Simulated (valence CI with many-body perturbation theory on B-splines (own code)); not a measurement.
**From CI to CI+MBPT in Ts52+**

Computed by relativistic CI+MBPT: five valence electrons over a frozen Dirac-Fock core [Kr] 4d10 4f14, a basis of 9 s, 9 p, 8 d, 6 f, 3 g, 1 h functions for each j, with the one-electron correlation potential Σ1, the two-electron term Σ2, the three-electron term Σ3, Breit, model QED; selected CI, second order for the rest (own B-spline code, finite nucleus).

No measured spectrum was set against this ion. As an estimate, large intervals hold to a few tenths of a per cent, small ones and those within an open d or f shell to about a per cent. The list stops below the first excitations out of the core. The start configuration was taken from a lighter ion of the sequence.

Each rung adds one term. CI alone is the Dirac-Coulomb CI over the frozen core; QED comes last and gives the full result, which names the levels. Energies are above (5s^2 5p1/2^2 5p3/2) J=3/2 on the same rung, in cm⁻¹.

Levels are named by their leading jj configuration (3d3/2^4 stands for four electrons in 3d with j = 3/2), which in mixed levels can hold well under half, so a name can repeat and another be missing.

| Level | CI alone | Σ1 | Σ2 | Σ3 | Breit | QED | Full |
| --- | --- | --- | --- | --- | --- | --- | --- |
| (5s^2 5p1/2^2 5d3/2) J=3/2 | 1513700 | +844 | -133 | +79 | -1354 | -5870 | 1507270 |
| (5s^2 5p1/2^2 5d5/2) J=5/2 | 2045990 | +2742 | -5023 | +260 | -7414 | -5010 | 2031550 |
| (5s^2 5p1/2 5p3/2^2) J=3/2 | 2909060 | +11157 | +9823 | +681 | -31911 | -49 | 2898760 |
| (5s^2 5p1/2 5p3/2^2) J=5/2 | 2946120 | +11143 | +8886 | +460 | -32130 | -63 | 2934420 |
| (5s^2 5p1/2 5p3/2^2) J=1/2 | 3001690 | +11172 | +7325 | +300 | -31709 | -54 | 2988720 |

The middle columns are the shifts that each term adds.

(1) How does the ionisation energy move along the ladder, and which term matters most?

Answers

(1) CI alone 2348.3, + Σ1 2350.7, + Σ2 2352.2, + Σ3 2351.9, + Breit 2349.8, + QED 2349.2 eV. The largest step is Σ1, 2.4 eV.

The calculation behind this took 1.8 min on one thread of Arm Neoverse V1. The host was shared, so the time is rough.
